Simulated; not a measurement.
A set of 12 reactions (substitution), with CCSD(T)/CBS values in kJ/mol:

```json
{"reaction": "`F[SiH]([SiH3])OC=S` + `O=CO` → `O=COC=S` + `O[SiH](F)[SiH3]`", "ΔE": "8.7"}
{"reaction": "`CCC(C)CS` + `C[O][GeH]([OH])[O]C` → `CC[O][GeH]([O]C)[O]C` + `CCCS`", "ΔE": "51.4"}
{"reaction": "`CC(Cl)Cl` + `ClB[SeH]` → `C[Se]BCl` + `ClCCl`", "ΔE": "18.6"}
{"reaction": "`CC(C)CCC(C)C` + `[BH2][GeH2][OH]` → `[BH2][GeH2][O]C` + `CCCCC(C)C`", "ΔE": "59.3"}
{"reaction": "`BN(C)C=C` + `N[SiH](F)S` → `CS[SiH](N)F` + `BNC=C`", "ΔE": "-6.9"}
{"reaction": "`C#CCOC=O` + `OCF` → `C#CCOCF` + `O=CO`", "ΔE": "-6.4"}
{"reaction": "`CCSSCC` + `OB(Cl)Cl` → `CCOB(Cl)Cl` + `CCSS`", "ΔE": "44.3"}
{"reaction": "`B[Se]C` + `[OH][Al]([F])[Cl]` → `C[O][Al]([F])[Cl]` + `B[SeH]`", "ΔE": "62.3"}
{"reaction": "`C#CC#[C][AlH2]` + H–F → `FC#[C][AlH2]` + `C#C`", "ΔE": "144.2"}
{"reaction": "`C[O][In]([Cl])[Cl]` + `C[Si](O)(O)F` → `CO[Si](C)(O)F` + `[OH][In]([Cl])[Cl]`", "ΔE": "-4.2"}
{"reaction": "`CC(C)CCC(C)C` + HCl → `CC(C)CCl` + `CC(C)C`", "ΔE": "13.8"}
{"reaction": "`FCC(F)(F)F` + `OB(O)[TeH]` → `OB(O)[Te]C(F)(F)F` + `CF`", "ΔE": "21.4"}
```

Calculated with an electronic-structure code (gas phase, PBE0-D4/def2-TZVP geometries, no zero-point term in ΔE). CCSD(T)/CBS is the MP2 limit (def2-TZVPP, def2-QZVPP) plus CCSD(T) − MP2 in def2-TZVPP, frozen cores. This one scheme is used for every species. Functionals use def2-TZVPP. B3LYP here is the variant with VWN-RPA as its local correlation; programs differ in this. def2 core potentials past Kr. For Ge, In, Se, Te outer-core shells are correlated without core-valence functions, which leaves a few kJ/mol of doubt a bond. Scalar relativity is left out up to krypton. Each species was taken in one conformer, which may not be the lowest.

(1) Give the mean, mean absolute and largest difference (level minus CCSD(T)/CBS, kJ/mol) for: PBE-D4, r2SCAN-D4, PBE0-D4, ωB97X-V, ωB97M-V, PBE, r2SCAN, B3LYP, HF/def2-TZVPP, SCS-MP2/def2-TZVPP, CCSD(T)/def2-TZVPP, HF/def2-QZVPP, MP2/def2-QZVPP, CCSD/CBS(def2). (An estimate is asked.)

The largest T1 diagnostic in the set is 0.018, for `O=COC=S` (customary mark 0.02).

CCSD(T)/CBS is a level of theory with its own doubt, and the functionals carry their triple-zeta basis error, so these figures describe this set and don't rank the functionals.

Results:

(1) The program gave:
| level | mean | mean absolute | largest |
| --- | --- | --- | --- |
| PBE-D4 | -2.5 | 4.4 | -9.6 |
| r2SCAN-D4 | -1.7 | 2.9 | -6.3 |
| PBE0-D4 | -1.4 | 2.9 | 6.2 |
| ωB97X-V | -4.6 | 5.5 | -22.2 |
| ωB97M-V | -3.2 | 4.0 | -19.0 |
| PBE | -4.1 | 5.0 | -13.1 |
| r2SCAN | -2.2 | 3.3 | -9.2 |
| B3LYP | -7.0 | 7.2 | -16.7 |
| HF/def2-TZVPP | -8.5 | 12.9 | 26.6 |
| SCS-MP2/def2-TZVPP | -0.5 | 1.7 | 4.0 |
| CCSD(T)/def2-TZVPP | -0.4 | 2.4 | 5.9 |
| HF/def2-QZVPP | -8.5 | 13.0 | 26.2 |
| MP2/def2-QZVPP | 3.6 | 3.9 | 16.2 |
| CCSD/CBS(def2) | -1.0 | 1.8 | -5.1 |

Wall-clock times of runs on species here (2 to 26 atoms): PBE-D4/def2-TZVPP single point (46 runs), 0.2 to 13 s each on 2 to 6 threads, plus one NVIDIA H100 GPU for 8 of the runs; B97M-V/def2-TZVPP single point (38 runs), 0.45 to 86 s each on 2 to 6 threads, plus one NVIDIA H100 GPU for 5 of the runs; MP2/def2-QZVPP single point (35 runs), 3.6 to 66 s each on 2 to 6 threads, plus one NVIDIA H100 GPU for 10 of the runs; PBE0-D4/def2-TZVP vibrational analysis (33 runs), 1.2 s to 5 min each on 2 to 4 threads, plus one NVIDIA H100 GPU for 2 of the runs. They ran on various AMD EPYC, Arm Neoverse and Intel Xeon processors (where recorded). Some hosts and some GPUs were shared, and the program was a development build.
